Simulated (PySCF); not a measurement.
Geometry (Å), atoms numbered from 1 in this order:
```xyz
5

Ti   -0.0573   -0.0176   -0.0694
I    -0.3450   -0.0923    2.4421
I     2.4137   -0.0255   -0.5956
Cl   -0.9546    1.7613   -0.8756
Cl   -0.9820   -1.7363   -0.9636
```

Geometry: PBE0-D3(BJ)/def2-SVP; GIAO absolute shieldings from PySCF 2.14, gas phase, scalar relativity only through the core potential, averaged over equivalent atoms.

At B3LYP/pcSseg-1 (pcSseg-2 on Ti, def2-TZVP on I) (221 basis functions, 42 s wall time on 1 thread of an Arm Neoverse V2, shared host):
```json
{"atoms": "Ti1", "σ (ppm)": "-1631.1"}
{"atoms": "Cl4/Cl5", "σ (ppm)": "-12.8"}
```

Question: Predict the values at PBE0/pcSseg-1 (pcSseg-2 on Ti, def2-TZVP on I) on the same geometry.

Answer: 
```
  atoms  σ at PBE0/pcSseg-1 (pcSseg-2 on Ti, def2-TZVP on I)  change
    Ti1                                              -1555.8   +75.3
Cl4/Cl5                                                 13.1   +25.9
```

The largest change is at Ti1 (Ti bonded to 2 Cl, 2 I). Cost: 221 basis functions, 55 s wall time on 1 thread of an Arm Neoverse V2, shared host.

I is described by an effective core potential, so it has no shielding of its own here; spin–orbit effects on the atoms bonded to it, which can be large, are absent, and the values of these neighbours are rough.
